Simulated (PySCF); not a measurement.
What settings do to a single point of Th(NH)2

The sound run of Th(NH)2 (singlet) uses PySCF 2.14.0, RKS PBE, Th Stuttgart RSC 1997 with ECP60, N def2-SVP, H def2-SVP; non-relativistic Hamiltonian with scalar-relativistic core potentials where named; density fitting; no spin-orbit coupling, grid (50, 194), threshold 1e-8 Eh and 55 cycles, at the relaxed geometry:

```xyz
5

Th    1.0386   -0.0175    0.0000
N    -0.0645    0.0011    1.6620
H    -0.8369    0.0141    2.3416
N    -0.0645    0.0011   -1.6620
H    -0.8369    0.0141   -2.3416
```

There Th1 has a Mulliken charge of 0.64 e and the dipole about the centre of mass is 4.40 D. Each run below changes one thing and starts from free metal ions and neutral atoms unless it says otherwise; with 55 cycles, smearing, a level shift and second-order steps follow where DIIS fails, and their cycles count. Energy shifts count from the sound run. On f atoms grids over 110 angular points are at least (60, 302).

```
                                                       change    outcome  cycles  energy shift (eV)  largest force component (eV/Å)  charge on Th1 (e)  dipole about the centre of mass (D)
start from a density of up to 30 smeared cycles (not counted)  converged       9             0.0000                            0.01               0.64                                 4.40
```

(1) One further run converged with energy shift (eV) 0.40, largest force component (eV/Å) 3.41, charge on Th1 (e) 0.61, dipole about the centre of mass (D) 4.93. Which change was it?
A. all coordinates × 1.05
B. spin (2S) set to 8, limit 81 cycles
C. threshold 0.0001

(2) And the other changes listed?

Unsound on purpose, so not properties of the compound: spin (2S) set to 8, limit 81 cycles.

Forces carry noise of the integration grid, about 0.01 to 0.03 eV/Å.

No other spin state of this charge was computed.

## Answers

(1) A.

(2) 
```tsv
change	outcome	cycles	energy shift (eV)	largest force component (eV/Å)	charge on Th1 (e)	dipole about the centre of mass (D)
threshold 0.0001	converged	10	0.0010	0.03	0.66	4.49
spin (2S) set to 8, limit 81 cycles	converged	56	18.93	10.92	-0.37	3.83
```

Cost: 7 timed runs behind this (inputs of 5 atoms) took 7.2 s to 1.9 min of wall time each (median 16 s), on 2 threads of Arm Neoverse V1. The hosts were shared with other jobs, which can slow a run.
